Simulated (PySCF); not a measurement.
Species: C₃H₆O₂Si.
Atom-mapped SMILES: `[O:1]=[C:2]1[O:3][CH2:4][CH2:5][SiH2:6]1` (hydrogens: H7, H8 on C4; H9, H10 on C5; H11, H12 on Si6)

Geometry (PBE0-D3(BJ)/def2-SVP, Å), atoms numbered from 1 in this order:
```
atom  x, y, z in Å
O1     1.1383    2.5544    0.0628
C2     0.5915    1.4916    0.0226
O3    -0.7135    1.3589    0.3770
C4    -1.3083    0.0816    0.1608
C5    -0.2862   -1.0544    0.2868
Si6    1.2647   -0.2662   -0.4318
H7    -1.7691    0.0756   -0.8428
H8    -2.1207   -0.0039    0.8965
H9    -0.0993   -1.2860    1.3485
H10   -0.6450   -1.9715   -0.2006
H11    2.5448   -0.5819    0.2564
H12    1.4039   -0.4194   -1.9090
```

Jobs on this species (12 atoms, 54 electrons) with PySCF (density fitting). Hardware of each: one thread, Arm Neoverse V1 (aarch64), shared host. Times come from a shared host and carry two figures at best. Peak memory is the resident size of the whole Python process, interpreter and libraries included.

```json
{"level and settings": "PBE/pcSseg-1", "work": "shieldings, ring-centre shieldings", "basis functions": "139", "SCF cycles": "?", "wall time": "?", "peak memory": "?"}
{"level and settings": "PBE0-D3(BJ)/def2-SVP, grid level 1", "work": "geometry optimisation from a GFN2-xTB start shaken at random", "basis functions": "118", "SCF cycles": "?", "wall time": "?", "peak memory": "?"}
{"level and settings": "wB97X-D/def2-SVPD", "work": "10 singlets by full TDDFT, 4 Tamm–Dancoff triplets, polarisability, ΔSCF ions", "basis functions": "178", "SCF cycles": "14", "wall time": "62 s", "peak memory": "0.84 GiB"}
{"level and settings": "PBE0/6-31G*", "work": "10 singlets by full TDDFT, 4 Tamm–Dancoff triplets, polarisability", "basis functions": "100", "SCF cycles": "14", "wall time": "12 s", "peak memory": "0.56 GiB"}
{"level and settings": "PBE0/def2-TZVP", "work": "shieldings, ring-centre shieldings, charges and field gradients", "basis functions": "228", "SCF cycles": "15", "wall time": "31 s", "peak memory": "0.99 GiB"}
{"level and settings": "PBE0/IGLO-III", "work": "shieldings, ring-centre shieldings, charges and field gradients", "basis functions": "279", "SCF cycles": "15", "wall time": "40 s", "peak memory": "1.1 GiB"}
{"level and settings": "PBE0/cc-pVTZ", "work": "shieldings, ring-centre shieldings, charges and field gradients", "basis functions": "268", "SCF cycles": "15", "wall time": "39 s", "peak memory": "1.0 GiB"}
{"level and settings": "LDA/pcSseg-1", "work": "shieldings, ring-centre shieldings", "basis functions": "139", "SCF cycles": "16", "wall time": "16 s", "peak memory": "0.65 GiB"}
{"level and settings": "PBE0/cc-pVDZ", "work": "shieldings, ring-centre shieldings, charges and field gradients", "basis functions": "118", "SCF cycles": "14", "wall time": "12 s", "peak memory": "0.67 GiB"}
```

**Question.** Fill in the missing figures.

**Answer.** 
- PBE/pcSseg-1; shieldings, ring-centre shieldings: 18 s, 0.60 GiB, 15 SCF cycles
- PBE0-D3(BJ)/def2-SVP, grid level 1; geometry optimisation from a GFN2-xTB start shaken at random: 68 s, 0.51 GiB, 84 SCF cycles

**Question.** What do all jobs in the table cost together?

**Answer.** About 5.0 min; the longest takes about 23 % of that, and about 5.7 times as long as the shortest.
